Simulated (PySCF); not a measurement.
C4H13BO (SMILES CBC.COC), singlet, geometry from GFN2-xTB; DF-PBE/3-21G (PySCF).

Here is a job for PySCF.
```python
from pyscf import gto, scf, dft

mol = gto.Mole()
mol.atom = '''
    B    -0.36917465   -0.90692470    0.28278686
    H     0.15619079   -1.90726506   -0.08801554
    C    -0.04139880   -0.50927179    1.81492653
    H    -0.50974541    0.42193172    2.13306892
    H     1.02544416   -0.43086513    2.02802592
    H    -0.42612272   -1.28648055    2.47177338
    C    -1.93120156   -0.81105993   -0.11893111
    H    -2.45930106    0.02170724    0.34509167
    H    -2.44515340   -1.71531131    0.20000435
    H    -2.07505408   -0.73641179   -1.19616579
    C     1.80787973    0.10719386   -0.79676209
    O     0.40305217    0.24661725   -0.74232256
    C     0.01814523    1.58488487   -0.49757617
    H     2.27788333    0.39177741    0.14940906
    H     2.02098247   -0.93884318   -1.00218576
    H     2.20781488    0.73133799   -1.60149933
    H     0.36750260    2.22154848   -1.31608586
    H     0.42757208    1.95368685    0.44734153
    H    -1.06710542    1.60439056   -0.45605912
'''
mol.basis = '3-21g'
mol.verbose = 4
mol.max_memory = 1800
mol.build()

mf = dft.RKS(mol)
mf.xc = 'pbe'
mf = mf.density_fit(auxbasis='def2-universal-jkfit')
mf.kernel()
```

It wrote (shortened):

```
PySCF version 2.14.0

[INPUT] verbose = 4
[INPUT] num. atoms = 19
[INPUT] num. electrons = 50
[INPUT] charge = 0
[INPUT] spin (= nelec alpha-beta = 2S) = 0
[INPUT] symmetry False subgroup None
[INPUT] Mole.unit = angstrom
[INPUT] Symbol           X                Y                Z      unit          X                Y                Z       unit  Magmom
[INPUT]  1 B     -0.369174650000  -0.906924700000   0.282786860000 AA   -0.697638980632  -1.713839298603   0.534389717026 Bohr   0.0
[INPUT]  2 H      0.156190790000  -1.907265060000  -0.088015540000 AA    0.295157816279  -3.604208610352  -0.166325265306 Bohr   0.0
[INPUT]  3 C     -0.041398800000  -0.509271790000   1.814926530000 AA   -0.078232393886  -0.962384206067   3.429714077907 Bohr   0.0
[INPUT]  4 H     -0.509745410000   0.421931720000   2.133068920000 AA   -0.963279218154   0.797335394067   4.030916063622 Bohr   0.0
[INPUT]  5 H      1.025444160000  -0.430865130000   2.028025920000 AA    1.937808618435  -0.814217092325   3.832413562319 Bohr   0.0
[INPUT]  6 H     -0.426122720000  -1.286480550000   2.471773380000 AA   -0.805255236255  -2.431095904080   4.670974730190 Bohr   0.0
[INPUT]  7 C     -1.931201560000  -0.811059930000  -0.118931110000 AA   -3.649442039733  -1.532681138309  -0.224747225591 Bohr   0.0
[INPUT]  8 H     -2.459301060000   0.021707240000   0.345091670000 AA   -4.647405461253   0.041020738520   0.652128744169 Bohr   0.0
[INPUT]  9 H     -2.445153400000  -1.715311310000   0.200004350000 AA   -4.620670258549  -3.241468594269   0.377953445222 Bohr   0.0
[INPUT] 10 H     -2.075054080000  -0.736411790000  -1.196165790000 AA   -3.921283904861  -1.391616598001  -2.260425742674 Bohr   0.0
[INPUT] 11 C      1.807879730000   0.107193860000  -0.796762090000 AA    3.416397555853   0.202567037635  -1.505662136536 Bohr   0.0
[INPUT] 12 O      0.403052170000   0.246617250000  -0.742322560000 AA    0.761658215212   0.466039060093  -1.402786334486 Bohr   0.0
[INPUT] 13 C      0.018145230000   1.584884870000  -0.497576170000 AA    0.034289515167   2.994998343267  -0.940282687410 Bohr   0.0
[INPUT] 14 H      2.277883330000   0.391777410000   0.149409060000 AA    4.304575637412   0.740352006691   0.282342203929 Bohr   0.0
[INPUT] 15 H      2.020982470000  -0.938843180000  -1.002185760000 AA    3.819103370847  -1.774156484116  -1.893856612339 Bohr   0.0
[INPUT] 16 H      2.207814880000   0.731337990000  -1.601499330000 AA    4.172165456939   1.382028505590  -3.026395122374 Bohr   0.0
[INPUT] 17 H      0.367502600000   2.221548480000  -1.316085860000 AA    0.694479264066   4.198118199644  -2.487041831813 Bohr   0.0
[INPUT] 18 H      0.427572080000   1.953686850000   0.447341530000 AA    0.807994129711   3.691933079664   0.845352975844 Bohr   0.0
[INPUT] 19 H     -1.067105420000   1.604390560000  -0.456059120000 AA   -2.016536989839   3.031858755238  -0.861826833410 Bohr   0.0

nuclear repulsion = 260.843121713184
number of shells = 56
number of NR pGTOs = 129
number of NR cGTOs = 80
basis = 3-21g
ecp = {}

******** <class 'pyscf.df.df_jk.DFRKS'> ********
method = DFRKS
initial guess = minao
damping factor = 0
level_shift factor = 0
DIIS = <class 'pyscf.scf.diis.CDIIS'>
diis_start_cycle = 1
diis_space = 8
diis_damp = 0
SCF conv_tol = 1e-09
SCF conv_tol_grad = None
SCF max_cycles = 50
direct_scf = False
XC library pyscf.dft.libxc version 7.1.2
    S. Lehtola, C. Steigemann, M. J. T. Oliveira, and M. A. L. Marques,  SoftwareX 7, 1–5 (2018)
XC functionals = pbe
    J. P. Perdew, K. Burke, and M. Ernzerhof,  Phys. Rev. Lett. 77, 3865 (1996)
    J. P. Perdew, K. Burke, and M. Ernzerhof,  Phys. Rev. Lett. 78, 1396 (1997)
    J. P. Perdew, K. Burke, and M. Ernzerhof,  Phys. Rev. Lett. 77, 3865 (1996)
    J. P. Perdew, K. Burke, and M. Ernzerhof,  Phys. Rev. Lett. 78, 1396 (1997)
radial grids:
    Treutler-Ahlrichs [JCP 102, 346 (1995); DOI:10.1063/1.469408] (M4) radial grids

becke partition: Becke, JCP 88, 2547 (1988); DOI:10.1063/1.454033
pruning grids: <function nwchem_prune>
grids dens level: 3
symmetrized grids: False
atomic radii adjust function: <function treutler_atomic_radii_adjust>
small_rho_cutoff = 0
Set gradient conv threshold to 3.16228e-05
Initial guess from minao.
tot grids = 212104
init E= -258.510935973702
  HOMO = -0.339761760461017  LUMO = -0.0332273695418666  gap/eV = 8.34123
cycle= 1 E= -258.421335802989  delta_E= 0.0896  |g|= 0.624  |ddm|= 3.67
  HOMO = -0.0838775785749308  LUMO = 0.0723803059581458  gap/eV = 4.25199
cycle= 2 E= -258.315153080837  delta_E= 0.106  |g|= 0.895  |ddm|= 1.87
  HOMO = -0.207831699249381  LUMO = 0.0396280499063413  gap/eV = 6.73372
cycle= 3 E= -258.527454148884  delta_E= -0.212  |g|= 0.107  |ddm|= 1.12
  HOMO = -0.211935428795362  LUMO = 0.0422112169934623  gap/eV = 6.91568
cycle= 4 E= -258.529319729234  delta_E= -0.00187  |g|= 0.0455  |ddm|= 0.12
  HOMO = -0.210633557091708  LUMO = 0.0417036936373503  gap/eV = 6.86645
cycle= 5 E= -258.529705818369  delta_E= -0.000386  |g|= 0.006  |ddm|= 0.0443
  HOMO = -0.210296596426495  LUMO = 0.0420759086564035  gap/eV = 6.86741
cycle= 6 E= -258.52971640573  delta_E= -1.06e-05  |g|= 0.00204  |ddm|= 0.0116
  HOMO = -0.210404062725021  LUMO = 0.0418644834947726  gap/eV = 6.86458
cycle= 7 E= -258.529717597561  delta_E= -1.19e-06  |g|= 0.000443  |ddm|= 0.003
  HOMO = -0.210413011046175  LUMO = 0.0418953740709158  gap/eV = 6.86566
cycle= 8 E= -258.529717656241  delta_E= -5.87e-08  |g|= 8.97e-05  |ddm|= 0.000666
  HOMO = -0.210408938284781  LUMO = 0.0418942667271134  gap/eV = 6.86552
cycle= 9 E= -258.529717658262  delta_E= -2.02e-09  |g|= 2.49e-05  |ddm|= 0.000115
  HOMO = -0.210411342135464  LUMO = 0.0418937309128515  gap/eV = 6.86557
cycle= 10 E= -258.529717658457  delta_E= -1.96e-10  |g|= 4.08e-06  |ddm|= 3.86e-05
  HOMO = -0.210411911023099  LUMO = 0.0418936838600197  gap/eV = 6.86558
Extra cycle  E= -258.529717658454  delta_E= 3.41e-12  |g|= 5.5e-06  |ddm|= 1.17e-05
converged SCF energy = -258.529717658454
```
